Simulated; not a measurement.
Input:
A basis named .json is the Basis Set Exchange file of that set.

Input:
```yaml
crystal:
  periodic: [false, false, false]
  atoms:
    - {symbol: S, position_ang: [-0.21893664, -0.10620662, 0.36855545]}
    - {symbol: O, position_ang: [0.23046504, 1.25696270, -0.16615744]}
    - {symbol: O, position_ang: [0.11738981, -1.21182731, -0.44335922]}
    - {symbol: H, position_ang: [0.72014738, 1.33822274, -1.02075390]}
basis:
  gaussian:
    orbitals: cc-pV_Q+d_Z.json
    fitting: {mean_field: def2-universal-jkfit, correlation: cc-pVQZ-RIFIT.json}
total_charge: 1
magnetization: {spin_polarized: false}
correlation: {method: mp2, electrons: outside_noble_gas}
```

### Question
Predict the final energy.

### Answer
-548.27803 Eh (RI-MP2/cc-pV(Q+d)Z). The basis has 204 functions.

It need not be the lowest isomer of its formula.
